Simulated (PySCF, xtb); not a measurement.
B(F)(I)(Me) (CH₃BFI), SMILES CB(F)I.

xtb 6.7.1 with GFN2-xTB at its own geometry gives an orbital gap of 4.36 eV and a dipole moment of 4.22 D.

Coordinates come from a B3LYP-D3(BJ)/def2-SVP optimisation. The def2 effective core potentials stand for the cores of I; spin–orbit coupling is left out.

Problem. What does PBE0/def2-TZVPD (PySCF) give? (An estimate is asked for; the answer gives what the named calculation found.)

Solution. gap 6.65 eV (levels -7.65 and -1.00 eV), dipole 1.71 D.
